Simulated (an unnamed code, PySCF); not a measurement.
Gas-phase reaction (SMILES): [F][AlH2] + Cl (HCl) -> [AlH2][Cl] + F (HF); hydrogen chloride cleaves one Al-F bond, a model of a ligand-exchange step.

Structures are relaxed separately at B3LYP-D3(BJ)/def2-TZVP in the unnamed code. Correlated levels leave the core frozen unless marked. No spin-orbit coupling. Non-relativistic. CBS(X,Y): correlation extrapolated as X^-3; Hartree-Fock from the larger set (for Q and 5 zeta extrapolated as (X+1)exp(-9√X)). Thermal terms are rigid-rotor harmonic-oscillator values from B3LYP-D3(BJ) frequencies (unnamed code or PySCF) at 298.15 K and 1 atm. 1 Eh = 627.5095 kcal/mol.

| species | E, CCSD(T)/CBS(cc-pV(Q+d)Z,cc-pV(5+d)Z) (unnamed code) (Eh) | E, PBE0-D4/def2-TZVPD (unnamed code + dftd4) (Eh) | H - E (Eh) | G - E (Eh) |
|---|---|---|---|---|
| [F][AlH2] | -343.06412 | -343.36864 | 0.01964 | -0.00772 |
| Cl (HCl) | -460.37772 | -460.66608 | 0.01000 | -0.01120 |
| [AlH2][Cl] | -703.03884 | -703.63426 | 0.01898 | -0.00978 |
| F (HF) | -100.39528 | -100.39487 | 0.01259 | -0.00713 |

Question: Work out ΔE and ΔH, ΔG, ΔS and the equilibrium constant at 298.15 K at the first level, then ΔH at the second.

Answer: 
1. ΔE = [(-703.03884) + (-100.39528)] - [(-343.06412) + (-460.37772)] = 0.00772 Eh = 4.8 kcal/mol at CCSD(T)/CBS(cc-pV(Q+d)Z,cc-pV(5+d)Z).
2. The terms H - E add up to 0.00193 Eh, so ΔH = (0.00772 + (0.00193))×627.5095 = 6.1 kcal/mol.
3. The terms G - E add up to 0.00201 Eh, so ΔG = 6.1 kcal/mol, and ΔS = (0.00193 - (0.00201))×627509.5/298.15 = -0.2 cal/(mol K).
4. log10 K = -ΔG/(RT ln 10) = -4.5, with RT ln 10 = 1.3642 kcal/mol.
5. At PBE0-D4/def2-TZVPD the same steps give ΔE = 3.5 and ΔH = 4.7 kcal/mol, a shift of -1.4 from the first level.
6. These values are not checked against measurement here, since the tables used lack a sound gas-phase enthalpy of formation for at least one species.
